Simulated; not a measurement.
Someone proposes this structure and relaxes it. F3H3Si3, drawn as F[Si@H]1[Si@@H](F)[Si@H]1F.

```xyz
9

F      1.8938    -0.2323     1.6035
F     -1.0547     1.7388     1.4404
F     -1.2655    -1.7953     1.1774
Si    -0.6978    -1.0631    -0.2314
Si     1.2898    -0.0796     0.0367
Si    -0.5652     1.1605    -0.0659
H     -1.0047    -1.6303    -1.5529
H      2.1955    -0.0476    -1.1213
H     -0.7911     1.9488    -1.2864
```
Charge 0, spin multiplicity 1.

Level of theory: PBE0/def2-TZVP, restricted.

After 6 energy evaluations the energy has fallen by 18.3 kcal/mol and the intended bonds are there. The end point (C3v): saddle of order 2, 54i, 54i cm⁻¹. The lowest imaginary mode moves mainly H8, H9, H7, F1, F2. The symmetry of the start probably held the run here.
Pushed off the saddle, the structure relaxes by a further 3.43 kcal/mol and now the bonds are those of the previous point (now against before: Si–Si 2.26/2.43 against 2.36 Å; sorted bond angles differing by up to 39°; F–Si–Si–F torsions 0/67° against 0°). The end point (Cs): minimum.

Final geometry:
```xyz
9

F      2.0827    -0.6505     1.3257
F     -1.3681     2.4503     0.9363
F     -0.9369    -2.1854     0.9242
Si    -0.8280    -1.0222    -0.1713
Si     1.3225     0.0709     0.1145
Si    -0.6381     1.1777     0.3102
H     -1.5254    -1.5372    -1.3785
H      2.3800     0.4476    -0.8594
H     -0.4843     1.2696    -1.1993
```

Another start of this set ends 7.83 kcal/mol lower at this level (F[Si@H]1[SiH2][Si]1(F)F; C1). Bonds are judged by distance (1.2 times the sum of covalent radii, 1.32 for bridging hydrogen, 1.5 where pieces are held stiffly; atoms across a flat four-ring of two O, N, S or halogen bridges, and doubly bridged s-block atoms, are not joined).
